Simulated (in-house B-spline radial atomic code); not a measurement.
## Rf III (Rf2+): [He] 2s2 (2p1/2)1 (2p3/2)4 3s2 3p6 3d10 4s2 4p6 4d10 4f14 5s2 5p6 5d10 5f14 6s2 6p6 6d1 7s2 (with a hole in an inner shell)

Level of theory: Dirac-Hartree-Fock, average of the jj configuration, Fermi nucleus of rms radius 5.95324 fm; calculated with an all-electron radial atomic-structure program (B-spline basis).

Z_r = [3n² - l(l+1)]/(2<r>); Z_e = n√(-2ε); the last column is Slater's effective charge. Values are occupation-weighted means over j. An effective charge above Z reflects the relativistic contraction of the inner shells.

```
shell  electrons   ε (eV)  <r> (bohr)     Z_r     Z_e  Slater
   1s          2  -158850     0.01123  133.52  108.05  103.70
   2s          2   -31631     0.04606  130.27   96.43  100.20
   2p          5   -24914     0.04602  108.65   85.58  100.20
   3s          2  -8452.4      0.1205  112.05   74.77   93.60
   3p          6    -6837      0.1261   99.09   67.25   93.60
   3d         10  -5367.6      0.1175   89.36   59.59   83.85
   4s          2  -2384.3      0.2588   92.73   52.95   77.25
   4p          6  -1841.7      0.2806   81.97   46.54   77.25
   4d         10    -1288      0.2921   71.88   38.92   65.85
   4f         14  -787.67      0.2801   64.26   30.43   54.45
   5s          2  -604.96      0.5235   71.63   33.34   47.35
   5p          6  -423.45      0.5887   62.00   27.89   47.35
   5d         10  -227.56      0.6796   50.77   20.45   33.85
   6s          2  -116.04        1.13   47.78   17.52   15.35
   6p          6  -66.874       1.391   38.10   13.30   15.35
   5f         14  -54.295      0.8867   35.53    9.99   22.45
   6d          1  -24.687       2.101   24.28    8.08    5.00
   7s          2  -23.372       2.834   25.94    9.17    5.00
```

The least bound orbital is 7s1/2 at -23.37 eV, and it is also the most diffuse (<r> = 2.834 bohr). The part-filled 2p shell lies below the filled 7s shell in orbital energy.

For the 1s electron the small component carries 17.1 % of the norm, the zero-frequency Breit interaction raises the level by 744.3 eV, self-energy by 590.8 eV, and vacuum polarisation lowers it by 179.9 eV.

Run time: the run behind this needed 2.1 s on one thread (processor not recorded).
